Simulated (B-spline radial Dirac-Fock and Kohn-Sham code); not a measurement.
Compton profile of Am³⁹⁺

System: the Am³⁹⁺ ion, [Kr] 4d10 4f10.

The run's input, task.json:

```json
{"items": [{
  "Z": 95,
  "q": 39,
  "cfg": [[1, 0, 2], [2, 0, 2], [2, 1, 6], [3, 0, 2], [3, 1, 6], [3, 2, 10], [4, 0, 2], [4, 1, 6], [4, 2, 10], [4, 3, 10]],
  "A": 243,
  "rrms": 5.9048,
  "do": ["scatter"],
  "s": [0.0, 0.05, 0.1, 0.15, 0.2, 0.25, 0.3, 0.35, 0.4, 0.45, 0.5, 0.6, 0.7, 0.8, 0.9, 1.0, 1.1, 1.2, 1.4, 1.6, 1.8, 2.0, 2.5, 3.0, 3.5, 4.0, 5.0, 6.0],
  "pz": [0, 0.1, 0.2, 0.3, 0.4, 0.5, 0.6, 0.8, 1.0, 1.2, 1.4, 1.6, 1.8, 2.0, 2.5, 3.0, 4.0, 5.0, 7.0, 10.0, 15.0, 20.0, 30.0, 40.0, 60.0, 100.0],
  "hv_scatter": [5000, 8047.8, 10000, 30000, 50000, 100000, 200000, 1000000]
}]}
```

Run with: `python xray_run.py task.json out`

These are calculated numbers from a radial B-spline solver; the model is the impulse approximation on configuration-average Dirac-Fock orbitals. pz is in atomic units of momentum; subshell profiles are per electron, for a selection of subshells; open shells are spread over both j values by their weights.

| pz | J total | J 4p1/2 | J 4d3/2 | J 4d5/2 | J 4f7/2 |
| --- | --- | --- | --- | --- | --- |
| 0 | 2.277 | 0.0659 | 0.0527 | 0.0540 | 0.0410 |
| 0.6 | 2.272 | 0.0659 | 0.0527 | 0.0540 | 0.0410 |
| 0.8 | 2.268 | 0.0659 | 0.0527 | 0.0540 | 0.0410 |
| 1 | 2.263 | 0.0658 | 0.0527 | 0.0540 | 0.0410 |
| 1.2 | 2.256 | 0.0658 | 0.0527 | 0.0540 | 0.0410 |
| 1.4 | 2.248 | 0.0656 | 0.0527 | 0.0540 | 0.0410 |
| 1.6 | 2.239 | 0.0655 | 0.0527 | 0.0540 | 0.0410 |
| 1.8 | 2.229 | 0.0653 | 0.0526 | 0.0540 | 0.0410 |
| 2 | 2.217 | 0.0650 | 0.0526 | 0.0540 | 0.0410 |
| 2.5 | 2.182 | 0.0638 | 0.0525 | 0.0539 | 0.0410 |
| 3 | 2.138 | 0.0620 | 0.0523 | 0.0536 | 0.0410 |
| 4 | 2.023 | 0.0558 | 0.0510 | 0.0521 | 0.0409 |
| 5 | 1.874 | 0.0469 | 0.0480 | 0.0488 | 0.0403 |
| 7 | 1.513 | 0.0263 | 0.0365 | 0.0361 | 0.0370 |
| 10 | 1.007 | 0.00811 | 0.0157 | 0.0147 | 0.0260 |
| 15 | 0.5339 | 0.00502 | 0.00296 | 0.00289 | 0.00931 |
| 20 | 0.3153 | 0.00315 | 0.00241 | 0.00252 | 0.00272 |
| 30 | 0.1304 | 0.000434 | 0.00123 | 0.00114 | 0.000234 |
| 40 | 0.06340 | 0.000291 | 0.000374 | 0.000318 | 2.60e-05 |
| 60 | 0.02103 | 0.000167 | 3.50e-05 | 2.55e-05 | < 1e-6 |
| 100 | 0.005092 | 2.55e-05 | < 1e-6 | < 1e-6 | < 1e-6 |

J(0) = 2.277. The 4d5/2 subshell gives the largest part, 14 %.

Mean momentum ⟨p⟩ by subshell (a.u.): 1s1/2 119, 2s1/2 42.1, 2p1/2 54.5, 2p3/2 42.9, 3s1/2 20.8, 3p1/2 24.8, 3p3/2 21.3, 3d3/2 25.6, 3d5/2 24.6, 4s1/2 11.5, 4p1/2 13.0, 4p3/2 11.7, 4d3/2 13.2, 4d5/2 12.8, 4f5/2 14.3, 4f7/2 14.1.
